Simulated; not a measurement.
## Which method gave which barrier?

Saddle point of C$_{2}$H$_{8}$BF, closed shell (C₂H₇B ([BH2][CH2][CH3]) + HF → BH₂F ([BH2][F]) + C₂H₆ (CC); bonds formed: B1–F7, C2–H6; bonds broken: B1–C2, H6–F7), PBE0-D4/def2-TZVP structure:

B1  (-0.003, 0.513, 1.301)
C2  (0.166, -0.587, 0.009)
C3  (-0.466, -0.248, -1.336)
H4  (-1.027, 1.118, 1.208)
H5  (0.348, 0.054, 2.345)
H6  (1.004, 0.546, 0.261)
F7  (1.223, 1.511, 0.806)
H8  (1.106, -1.144, -0.110)
H9  (-0.458, -1.298, 0.566)
H10  (-1.434, 0.234, -1.192)
H11  (0.157, 0.441, -1.913)
H12  (-0.616, -1.141, -1.945)
(Å)

Program: an electronic-structure code. Basis: def2-TZVPP, with def2-QZVPP for the basis limit. Cores are frozen in the correlated methods. Extrapolation: Hartree–Fock as exp(−7.88 √X), correlation as X^−2.97. Four methods, as single points on the PBE0-D4 structures, gave these electronic barriers from the start structure: 14.66, 16.25, 19.57, 35.44 kcal/mol.

The methods were, in alphabetical order, BLYP-D4, CCSD(T), HF, PBE0-D4. Which gave which? (A judgement: the text doesn't fix the answer.)

By the calculation: PBE0-D4 14.66; BLYP-D4 16.25; CCSD(T) 19.57; HF 35.44 kcal/mol. For comparison, CCSD(T) at an estimated basis limit (MP2 extrapolated from triple and quadruple zeta, plus CCSD(T) − MP2 in triple zeta) gives 19.77 kcal/mol.

The T1 diagnostic stays at or below 0.011.

Labels in which every atom is bracketed show which atoms are joined, not bond orders.

For scale, one of the runs: CCSD(T)/def2-TZVPP, 236 basis functions (an equivalent command: `dft run in.yaml --threads 4`). The run took 110 s on 4 CPU threads (shared host), with 4.6 GiB of host memory at its peak.
